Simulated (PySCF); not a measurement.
Someone meant to run PySCF with TPSS/6-311G** on sulfur difluoride (F2S), singlet, at a GFN2-xTB geometry.

The PySCF input:
```python
from pyscf import gto, scf, dft

mol = gto.Mole()
mol.atom = '''
F 
S  1 1.632655
F  2 1.632655 1 97.391264
'''
mol.basis = '6-311g**'
mol.charge = 0
mol.spin = 0
mol.verbose = 4
mol.build()

mf = dft.RKS(mol)
mf.xc = 'tsps'
mf.kernel()
```

It wrote (shortened):

```
[INPUT] symmetry False subgroup None
[INPUT] Mole.unit = angstrom
[INPUT] Symbol           X                Y                Z      unit          X                Y                Z       unit  Magmom
[INPUT]  1 F      0.000000000000   0.000000000000   0.000000000000 AA    0.000000000000   0.000000000000   0.000000000000 Bohr   0.0
[INPUT]  2 S      1.632655000000   0.000000000000   0.000000000000 AA    3.085270805902   0.000000000000   0.000000000000 Bohr   0.0
[INPUT]  3 F      1.842686911505   0.000000000000   1.619088924418 AA    3.482173596066   0.000000000000   3.059634638467 Bohr   0.0

nuclear repulsion = 110.820983962496
number of shells = 28
number of NR pGTOs = 107
number of NR cGTOs = 62
basis = 6-311g**
ecp = {}

******** <class 'pyscf.dft.rks.RKS'> ********
method = RKS
initial guess = minao
damping factor = 0
level_shift factor = 0
DIIS = <class 'pyscf.scf.diis.CDIIS'>
diis_start_cycle = 1
diis_space = 8
diis_damp = 0
SCF conv_tol = 1e-09
SCF conv_tol_grad = None
SCF max_cycles = 50
direct_scf = True
direct_scf_tol = 1e-13
XC library pyscf.dft.libxc version 7.1.2
    S. Lehtola, C. Steigemann, M. J. T. Oliveira, and M. A. L. Marques,  SoftwareX 7, 1–5 (2018)
XC functionals = tsps
Traceback (most recent call last):
  File "input.py", line 17, in <module>
  File "<string>", line 2, in kernel
  File "site-packages/pyscf/scf/hf.py", line 2089, in scf
  File "site-packages/pyscf/dft/rks.py", line 556, in dump_flags
  File "site-packages/pyscf/dft/rks.py", line 367, in dump_flags
  File "site-packages/pyscf/dft/libxc.py", line 301, in xc_reference
  File "site-packages/pyscf/dft/libxc.py", line 1435, in _get_xc
  File "site-packages/pyscf/dft/libxc.py", line 1426, in _get_system_xc
  File "site-packages/pyscf/dft/libxc.py", line 1279, in __init__
  File "site-packages/pyscf/dft/libxc.py", line 686, in parse_xc
  File "site-packages/pyscf/dft/libxc.py", line 637, in parse_token
KeyError: "LibXCFunctional: name 'TSPS' not found."
```

What went wrong, and how is it mended?

The functional is misspelt as tsps. The program stops before any SCF cycle: `KeyError: "LibXCFunctional: name 'TSPS' not found."`. Mend: type tpss.
```diff
 mf = dft.RKS(mol)
-mf.xc = 'tsps'
+mf.xc = 'tpss'
 mf.kernel()
```
The mended run converges to -597.90727 Eh.
